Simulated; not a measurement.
The numbers below are computed, except where a source is named.
Lv I, 116 electrons, occupied as [Rn] 5f14 6d9 7s2 7p5 (a chosen configuration; the ground configuration is not known).

Code: a radial shooting solver on a logarithmic mesh with Libxc functionals. Model: Dirac Kohn-Sham, BLYP, spin-unpolarised, spherical densities, finite nucleus; open shells fill j = l - 1/2 first; Fermi nuclear charge, rms radius 6.12 fm (estimated from 0.836 A^(1/3) + 0.57 fm).

Energy parts (hartree):
part                        energy
total                  -52240.6312
kinetic                 77918.3021
electron-nucleus      -147728.4910
Hartree                 18328.2316
exchange-correlation     -758.6739

Orbitals (lengths in bohr, moments of r in powers of bohr):
orbital  occ.  eigenvalue (hartree)       <r>
1s1/2       2             -7754.041  0.009154
2s1/2       2             -1604.366   0.03748
2p1/2       2             -1570.357   0.02864
2p3/2       4             -1080.817   0.04280
3s1/2       2             -433.8266    0.1000
3p1/2       2             -415.7359   0.09192
3p3/2       4             -296.6239    0.1172
3d3/2       4             -266.8789   0.09963
3d5/2       6             -247.5272    0.1063
4s1/2       2             -126.4721    0.2148
4p1/2       2             -117.2717    0.2096
4p3/2       4             -82.92925    0.2552
4d3/2       4             -68.33837    0.2462
4d5/2       6             -63.02803    0.2579
4f5/2       6             -43.93470    0.2368
4f7/2       8             -42.35388    0.2423
5s1/2       2             -34.28580    0.4224
5p1/2       2             -30.04176    0.4270
5p3/2       4             -19.94341    0.5146
5d3/2       4             -13.69107    0.5396
5d5/2       6             -12.30124    0.5646
6s1/2       2              -7.04667    0.8439
6p1/2       2              -5.42221    0.8892
5f5/2       6              -4.83657    0.6344
5f7/2       8              -4.52281    0.6491
6p3/2       4              -3.10349     1.104
6d3/2       4              -1.16009     1.344
6d5/2       5              -0.94852     1.433
7s1/2       2              -0.82154     1.938
7p1/2       2              -0.42146     2.280
7p3/2       3              -0.16313     3.242

The highest occupied level is 7p3/2 at -4.439 eV. Summed over all electrons, <r^2> = 99.79 bohr^2, which gives a Langevin (diamagnetic) susceptibility term of -79 x 10^-6 cm^3/mol. The electron density at the nucleus is 5.054e+07 e/bohr^3.

The run behind this took 0.27 s on one thread of Arm Neoverse N1. The host was shared with other jobs.
